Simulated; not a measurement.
Ligand exchange: InH2(NH2) + SiH2(CH3)(OH) → InH2(OH) + SiH2(CH3)(NH2)

Species: InH2(NH2), singlet; SiH2(CH3)(OH), singlet; InH2(OH), singlet; SiH2(CH3)(NH2), singlet. The partners trade NH2 for OH: In–NH2 and Si–OH bonds give way to In–OH and Si–NH2.

Shapes, held fixed at every level: PBE0-D4/def2-TZVP. Flexible molecules stand in one conformer, not always the lowest. Programs: an electronic-structure code. The zero-point and thermal change to 298 K, harmonic and unscaled (PBE0-D4/def2-TZVP), is 0.0 kJ/mol.

Q: Estimate ΔH(298 K) of this reaction.

A: The highest level, CCSD(T)/def2-TZVPP, gives ΔH(298 K) = +27.5 kJ/mol; the levels span +19.8 to +28.1. The column of differences is taken from that level and isn't an error. No measured value is set beside it here. For atoms past krypton def2 sets carry core potentials with scalar relativity. Outer-core shells of In are correlated in most correlated rows, in sets that cover them unevenly. Core time is wall time times threads, on shared x86 and Arm servers, and rough.

```json
{"level": "PBE-D4/def2-TZVPP", "kind": "GGA", "ΔH(298 K) (kJ/mol)": "+19.8", "less CCSD(T)/def2-TZVPP": "-7.7", "core time (sum over the molecules)": "19 s"}
{"level": "r2SCAN-D4/def2-TZVPP", "kind": "meta-GGA", "ΔH(298 K) (kJ/mol)": "+23.2", "less CCSD(T)/def2-TZVPP": "-4.3", "core time (sum over the molecules)": "32 s"}
{"level": "B3LYP-D4/def2-TZVPP", "kind": "global hybrid", "ΔH(298 K) (kJ/mol)": "+23.5", "less CCSD(T)/def2-TZVPP": "-4.0", "core time (sum over the molecules)": "26 s"}
{"level": "BHLYP-D4/def2-TZVPP", "kind": "global hybrid", "ΔH(298 K) (kJ/mol)": "+27.3", "less CCSD(T)/def2-TZVPP": "-0.2", "core time (sum over the molecules)": "23 s"}
{"level": "wB97X-V/def2-TZVPP", "kind": "range-separated hybrid", "ΔH(298 K) (kJ/mol)": "+24.3", "less CCSD(T)/def2-TZVPP": "-3.2", "core time (sum over the molecules)": "44 s"}
{"level": "MP2/def2-TZVPP", "kind": "perturbation theory", "ΔH(298 K) (kJ/mol)": "+28.1", "less CCSD(T)/def2-TZVPP": "+0.6", "core time (sum over the molecules)": "–"}
{"level": "CCSD(T)/def2-TZVPP", "kind": "coupled cluster or CI", "ΔH(298 K) (kJ/mol)": "+27.5", "less CCSD(T)/def2-TZVPP": "0.0", "core time (sum over the molecules)": "4.2 min"}
```

Wall times with 5 to 10 atoms in the input: BHLYP-D4/def2-TZVPP single point (4 runs), 1 to 6.5 s each; PBE-D4/def2-TZVPP single point (4 runs), 1 to 4.2 s each; B3LYP-D4/def2-TZVPP single point (4 runs), 1.2 to 5.5 s each; r2SCAN-D4/def2-TZVPP single point (4 runs), 1.8 to 7.5 s each; wB97X-V/def2-TZVPP single point (4 runs), 2.6 to 8 s each; CCSD(T)/def2-TZVPP single point (4 runs), 9 to 56 s each; PBE0-D4/def2-TZVP vibrational analysis (4 runs), 24 s to 2.1 min each. They ran on 2 threads of AMD EPYC 7R13 (where recorded). Each time covers all that its run computed. Some hosts were shared, and the program was a development build.
